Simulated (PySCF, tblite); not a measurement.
Isomers of C8H15P. All values are computed: GFN2-xTB (tblite) harmonic vibrations without scaling, gas phase. This tight-binding method is rough: wavenumbers can miss measured ones by several per cent, in bad cases by 10 to 20. Modes of hydrogen on phosphorus can be 10 to 20 % off. One conformer each.

Electronic energies: PBE0/pcSseg-1 single points on the GFN2-xTB geometries (PySCF, gas phase).

| SMILES | electronic energy, lowest = 0 (kJ/mol) |
| --- | --- |
| CCCPC1=CCCC1 | 47.4 |
| CCP1CC(C)=C(C)C1 | 0.0 |
| C#CP(CCC)C(C)C | 174.6 |

How do GFN2-xTB zero-point energies change the relative energies?

```
          SMILES  ZPE (kJ/mol)  of it from modes above 1550 cm⁻¹  electronic (kJ/mol)  with ZPE, lowest = 0 (kJ/mol)  lowest mode (cm⁻¹)  rings
CCP1CC(C)=C(C)C1         543.2                             278.3                  0.0                            0.0                  60      1
    CCCPC1=CCCC1         545.1                             273.8                 47.4                           49.3                  35      1
  C#CP(CCC)C(C)C         538.5                             283.9                174.6                          169.9                  47      0
```

The zero-point energies span 6.6 kJ/mol, from `C#CP(CCC)C(C)C` to `CCCPC1=CCCC1`. The order is unchanged.

And how do the electronic energies of GFN2-xTB itself compare?

`CCP1CC(C)=C(C)C1` 0.0; `CCCPC1=CCCC1` 32.5; `C#CP(CCC)C(C)C` 180.6 kJ/mol, lowest = 0. Against the energies above, taken from the same isomer `CCP1CC(C)=C(C)C1`, the largest difference is 14.9 kJ/mol.

What do entropy and thermal enthalpy add at 298.15 K and 1 bar (rigid rotor, harmonic oscillator, one conformer each)?

| SMILES | point group | symmetry number | S (J/(mol K)) | H − H(0) (kJ/mol) | ZPE + H − H(0) − TS (kJ/mol) |
| --- | --- | --- | --- | --- | --- |
| CCP1CC(C)=C(C)C1 | C1 | 1 | 442.1 | 33.15 | 444.6 |
| CCCPC1=CCCC1 | C1 | 1 | 442.1 | 31.47 | 444.8 |
| C#CP(CCC)C(C)C | C1 | 1 | 470.2 | 36.61 | 434.9 |

Wall times with 24 atoms in the input, where recorded: PBE0/pcSseg-1 NMR shielding in PySCF (3 runs), 51 s to 2.1 min each. They ran on one thread of Arm Neoverse N1 (where recorded). The times give a sense of scale. Some hosts were shared with other jobs, which can slow a run.
